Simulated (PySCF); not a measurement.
Someone meant to run SVWN5/pcseg-1 (PySCF) on F4Se, triplet, at a GFN2-xTB geometry (a higher spin typed on purpose: for a closed-shell molecule this is an excited state).

Input for PySCF:
```python
from pyscf import gto, scf, dft

mol = gto.M(
    atom='''
Se    0.00000000   -0.00000000    0.00000000
F     1.11281369    1.52176867   -0.00787047
F     1.52178892   -1.11279517    0.00644471
F    -1.11281369   -1.52176867    0.00787047
F    -1.52178892    1.11279517   -0.00644471
''',
    basis='pcseg-1',
    spin=2,
    verbose=4,
)

mf = dft.UKS(mol)
mf.xc = 'lda,vwn'
mf.disp = 'd3-bj'
mf.kernel()
```

It wrote (shortened):

```
number of NR cGTOs = 83
basis = pcseg-1
ecp = {}

******** <class 'pyscf.dft.uks.UKS'> ********
method = UKS
initial guess = minao
damping factor = 0
level_shift factor = 0
DIIS = <class 'pyscf.scf.diis.CDIIS'>
diis_start_cycle = 1
diis_space = 8
diis_damp = 0
SCF conv_tol = 1e-09
SCF conv_tol_grad = None
SCF max_cycles = 50
direct_scf = True
direct_scf_tol = 1e-13
number electrons alpha = 36  beta = 34
XC library pyscf.dft.libxc version 7.1.2
    S. Lehtola, C. Steigemann, M. J. T. Oliveira, and M. A. L. Marques,  SoftwareX 7, 1–5 (2018)
XC functionals = lda,vwn
    P. A. M. Dirac,  Math. Proc. Cambridge Philos. Soc. 26, 376 (1930)
    F. Bloch,  Z. Phys. 57, 545 (1929)
    S. H. Vosko, L. Wilk, and M. Nusair,  Can. J. Phys. 58, 1200 (1980)
radial grids:
    Treutler-Ahlrichs [JCP 102, 346 (1995); DOI:10.1063/1.469408] (M4) radial grids

becke partition: Becke, JCP 88, 2547 (1988); DOI:10.1063/1.454033
pruning grids: <function nwchem_prune>
grids dens level: 3
symmetrized grids: False
atomic radii adjust function: <function treutler_atomic_radii_adjust>
small_rho_cutoff = 0
Set gradient conv threshold to 3.16228e-05
tot grids = 77472
Traceback (most recent call last):
  File "input.py", line 19, in <module>
    mf.kernel()
  File "<string>", line 2, in kernel
  File "site-packages/pyscf/scf/hf.py", line 2099, in scf
  File "site-packages/pyscf/scf/hf.py", line 133, in kernel
  File "site-packages/pyscf/scf/hf.py", line 311, in energy_tot
  File "site-packages/pyscf/scf/dispersion.py", line 256, in check_disp
ValueError: Unknown dispersion version d3-bj.
```

### Question
Diagnose this run.

### Answer
The dispersion key is misspelt. The program stops before any SCF cycle: `ValueError: Unknown dispersion version d3-bj.`. Mend: drop it, as the mended run does. The accepted spelling is d3bj, but that correction also needs damping parameters fitted for the functional, and plain SVWN5 was what was meant.
```diff
 mf.xc = 'lda,vwn'
-mf.disp = 'd3-bj'
 mf.kernel()
```
The mended run converges to -2794.54002 Eh.
